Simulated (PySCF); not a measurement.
Someone meant to run B3LYP/def2-SV(P) in PySCF on C3H9Bi, charge +1, doublet, at a GFN2-xTB geometry (such geometries of metal compounds can be far from the true shape) (a state made from the parent by changing its charge; the spin is typed, not shown lowest) (core potentials on Bi).

Input for PySCF:
```python
from pyscf import gto, scf, dft

mol = gto.Mole()
mol.atom = '''
    Bi   -0.00411147   -0.00322440    0.25970890
    C    -1.13452425   -1.65898461   -0.78325218
    H    -0.81926694   -1.63952124   -1.81869232
    H    -2.19454387   -1.47210613   -0.69837372
    H    -0.88554374   -2.60966664   -0.33571842
    C    -0.85991308    1.83641958   -0.73550786
    H    -0.98711781    1.58728817   -1.78128736
    H    -0.16954009    2.65778581   -0.61504137
    H    -1.81355033    2.08156882   -0.29216606
    C     2.02979095   -0.14970909   -0.71441939
    H     1.89114326    0.11870445   -1.75395450
    H     2.39472154   -1.16165233   -0.62186632
    H     2.71282825    0.53886878   -0.23966192
'''
mol.basis = 'def2-sv(p)'
mol.ecp = {'Bi': 'def2-sv(p)'}
mol.charge = 1
mol.spin = 1
mol.verbose = 4
mol.build()

mf = dft.UKS(mol)
mf.xc = 'b3lyp'
mf.grids.level = 0
mf.kernel()
```

It wrote (shortened):

```
PySCF version 2.14.0

[INPUT] verbose = 4
[INPUT] num. atoms = 13
[INPUT] num. electrons = 49
[INPUT] charge = 1
[INPUT] spin (= nelec alpha-beta = 2S) = 1
[INPUT] symmetry False subgroup None
[INPUT] Mole.unit = angstrom
[INPUT] Symbol           X                Y                Z      unit          X                Y                Z       unit  Magmom
[INPUT]  1 Bi    -0.004111470000  -0.003224400000   0.259708900000 AA   -0.007769552269  -0.006093232916   0.490778693112 Bohr   0.0
[INPUT]  2 C     -1.134524250000  -1.658984610000  -0.783252180000 AA   -2.143940114178  -3.135026557768  -1.480132106669 Bohr   0.0
[INPUT]  3 H     -0.819266940000  -1.639521240000  -1.818692320000 AA   -1.548190139510  -3.098246119007  -3.436830389650 Bohr   0.0
[INPUT]  4 H     -2.194543870000  -1.472106130000  -0.698373720000 AA   -4.147086882643  -2.781877411993  -1.319735063394 Bohr   0.0
[INPUT]  5 H     -0.885543740000  -2.609666640000  -0.335718420000 AA   -1.673435139923  -4.931555226014  -0.634415868772 Bohr   0.0
[INPUT]  6 C     -0.859913080000   1.836419580000  -0.735507860000 AA   -1.625000212131   3.470330055989  -1.389908417865 Bohr   0.0
[INPUT]  7 H     -0.987117810000   1.587288170000  -1.781287360000 AA   -1.865382313580   2.999539922062  -3.366145259550 Bohr   0.0
[INPUT]  8 H     -0.169540090000   2.657785810000  -0.615041370000 AA   -0.320384337234   5.022487278655  -1.162259744577 Bohr   0.0
[INPUT]  9 H     -1.813550330000   2.081568820000  -0.292166060000 AA   -3.427113436815   3.933594979234  -0.552113836293 Bohr   0.0
[INPUT] 10 C      2.029790950000  -0.149709090000  -0.714419390000 AA    3.835748985621  -0.282909178458  -1.350056985179 Bohr   0.0
[INPUT] 11 H      1.891143260000   0.118704450000  -1.753954500000 AA    3.573742823717   0.224318900267  -3.314493639948 Bohr   0.0
[INPUT] 12 H      2.394721540000  -1.161652330000  -0.621866320000 AA    4.525367855197  -2.195204755663  -1.175157030891 Bohr   0.0
[INPUT] 13 H      2.712828250000   0.538868780000  -0.239661920000 AA    5.126502415483   1.018314411279  -0.452895391287 Bohr   0.0

nuclear repulsion = 199.856426474562
number of shells = 46
number of NR pGTOs = 169
number of NR cGTOs = 86
basis = def2-sv(p)
ecp = {'Bi': 'def2-sv(p)'}

******** <class 'pyscf.dft.uks.UKS'> ********
method = UKS
initial guess = minao
damping factor = 0
level_shift factor = 0
DIIS = <class 'pyscf.scf.diis.CDIIS'>
diis_start_cycle = 1
diis_space = 8
diis_damp = 0
SCF conv_tol = 1e-09
SCF conv_tol_grad = None
SCF max_cycles = 50
direct_scf = True
direct_scf_tol = 1e-13
number electrons alpha = 25  beta = 24
XC library pyscf.dft.libxc version 7.1.2
    S. Lehtola, C. Steigemann, M. J. T. Oliveira, and M. A. L. Marques,  SoftwareX 7, 1–5 (2018)
XC functionals = b3lyp
    P. J. Stephens, F. J. Devlin, C. F. Chabalowski, and M. J. Frisch,  J. Phys. Chem. 98, 11623 (1994)
radial grids:
    Treutler-Ahlrichs [JCP 102, 346 (1995); DOI:10.1063/1.469408] (M4) radial grids

becke partition: Becke, JCP 88, 2547 (1988); DOI:10.1063/1.454033
pruning grids: <function nwchem_prune>
grids dens level: 0
symmetrized grids: False
atomic radii adjust function: <function treutler_atomic_radii_adjust>
small_rho_cutoff = 0
Set gradient conv threshold to 3.16228e-05
tot grids = 12088
init E= -307.513815263376

cycle= 1 E= -332.366409328591  delta_E= -24.9  |g|= 1.61  |ddm|= 9.59
cycle= 2 E= -331.416766115182  delta_E= 0.95  |g|= 2.07  |ddm|= 9.81
cycle= 3 E= -333.967141765253  delta_E= -2.55  |g|= 0.185  |ddm|= 8.48
cycle= 4 E= -333.966552667494  delta_E= 0.000589  |g|= 0.192  |ddm|= 0.413
cycle= 5 E= -333.988016396194  delta_E= -0.0215  |g|= 0.0153  |ddm|= 0.203
cycle= 6 E= -333.988165648483  delta_E= -0.000149  |g|= 0.00449  |ddm|= 0.0276
cycle= 7 E= -333.988181241069  delta_E= -1.56e-05  |g|= 0.00121  |ddm|= 0.00786
cycle= 8 E= -333.988181655496  delta_E= -4.14e-07  |g|= 0.00119  |ddm|= 0.0028
cycle= 9 E= -333.988182595168  delta_E= -9.4e-07  |g|= 0.000131  |ddm|= 0.00149
cycle= 10 E= -333.988182629522  delta_E= -3.44e-08  |g|= 3.72e-05  |ddm|= 0.000433
cycle= 11 E= -333.98818263218  delta_E= -2.66e-09  |g|= 9.67e-06  |ddm|= 0.000129
cycle= 12 E= -333.988182632353  delta_E= -1.73e-10  |g|= 2.43e-06  |ddm|= 3.44e-05
Extra cycle  E= -333.988182632361  delta_E= -8.19e-12  |g|= 1.34e-06  |ddm|= 6.28e-06
converged SCF energy = -333.988182632361  <S^2> = 0.75247746  2S+1 = 2.0024759
```

Problem. What went wrong, and how is it mended?

Solution. grids.level = 0 is too coarse. The run ends without an error, but with the wrong result: -333.98818 Eh against -334.01190 Eh for the correct input (14.88 kcal/mol). Signs: electrons on the grid 48.994 in place of 49.000. Mend: leave the default.
```diff
 mf.xc = 'b3lyp'
-mf.grids.level = 0
 mf.kernel()
```
